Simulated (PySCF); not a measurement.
The PySCF input:
```python
from pyscf import gto, scf, cc

mol = gto.M(
    atom='''
C    -0.010119    0.884815   -0.037771
C     0.763151   -0.350676    0.056893
C    -0.755227   -0.368292    0.051022
H    -0.016347    1.664921   -0.767964
H     1.314627   -0.706453   -0.807718
H     1.252008   -0.593943    0.991133
H    -1.245517   -0.622918    0.981477
H    -1.291599   -0.736689   -0.817794
''',
    basis='sto-3g',
    charge=0,
    spin=1,
    verbose=4,
)

mf = scf.UHF(mol)
mf.kernel()

mycc = cc.CCSD(mf)
mycc.direct = True
mycc.kernel()
print('E(CCSD) = %.10f' % mycc.e_tot)
```

Problem. What does this run give for the SCF-reference <S^2>, SCF-reference dipole moment, nuclear repulsion energy, SCF-reference Mulliken (on the basis functions themselves) charges in atom order, total energy, MP2 correlation energy?

Solution. 
```yaml
SCF-reference <S^2>: 0.762
SCF-reference dipole moment: 0.27 D
nuclear_repulsion_energy: 69.5476 Eh
SCF-reference Mulliken (on the basis functions themselves) charges in atom order: C1 -0.05, C2 -0.15, C3 -0.15, H4 0.07, H5 0.07, H6 0.07, H7 0.07, H8 0.07
total_energy: -115.198153 Ha
MP2 correlation energy: -0.1399 Eh
```

These values belong to the state on which the SCF converged, which isn't shown to be the lowest.
